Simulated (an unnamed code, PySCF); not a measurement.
Gas-phase reaction (SMILES): CO[Si](F)(F)F [trifluoro(methoxy)silane] + O (H2O) → O[Si](F)(F)F [trifluoro(hydroxy)silane] + CO (CH4O); water cleaves one Si-O bond, a model of a ligand-exchange step.

Structures are relaxed separately at B3LYP-D3(BJ)/def2-TZVP in the unnamed code, one conformer each, not searched for the lowest. Valence correlation only, unless marked. Spin-orbit coupling is left out. Non-relativistic. CBS marks a two-point X^-3 extrapolation of the correlation energy; Hartree-Fock from the larger set. The bracket is a focal-point correction in the basis named. Thermal terms are rigid-rotor harmonic-oscillator values from B3LYP-D3(BJ) frequencies (unnamed code or PySCF) at 298.15 K and 1 atm. 1 Eh = 627.5095 kcal/mol.

| species | E, RI-MP2/CBS(cc-pV(T+d)Z,cc-pV(Q+d)Z)+[CCSD(T)-MP2]/cc-pV(T+d)Z (unnamed code) (Eh) | E, wB97X-V/def2-TZVPD (unnamed code) (Eh) | H - E (Eh) | G - E (Eh) |
|---|---|---|---|---|
| CO[Si](F)(F)F | -703.73236 | -704.42528 | 0.06042 | 0.01955 |
| O (H2O) | -76.37659 | -76.43464 | 0.02495 | 0.00353 |
| O[Si](F)(F)F | -664.49363 | -665.12636 | 0.03005 | -0.00588 |
| CO (CH4O) | -115.61425 | -115.73216 | 0.05533 | 0.02827 |

Work out ΔE and ΔH, ΔG, ΔS and the equilibrium constant at 298.15 K at the first level, then ΔH at the second.


1. ΔE = [(-664.49363) + (-115.61425)] - [(-703.73236) + (-76.37659)] = 0.00107 Eh = 0.7 kcal/mol at RI-MP2/CBS(cc-pV(T+d)Z,cc-pV(Q+d)Z)+[CCSD(T)-MP2]/cc-pV(T+d)Z.
2. The terms H - E add up to 0.00001 Eh, so ΔH = (0.00107 + (0.00001))×627.5095 = 0.7 kcal/mol.
3. The terms G - E add up to -0.00069 Eh, so ΔG = 0.2 kcal/mol, and ΔS = (0.00001 - (-0.00069))×627509.5/298.15 = 1.5 cal/(mol K).
4. log10 K = -ΔG/(RT ln 10) = -0.2 (with ΔG taken before rounding), with RT ln 10 = 1.3642 kcal/mol.
5. At wB97X-V/def2-TZVPD the same steps give ΔE = 0.9 and ΔH = 0.9 kcal/mol, a shift of +0.2 from the first level.
6. With ΔG under 1 kcal/mol in size, these levels don't settle on which side the equilibrium lies.
7. These values are not checked against measurement here, since the tables used lack a sound gas-phase enthalpy of formation for at least one species.
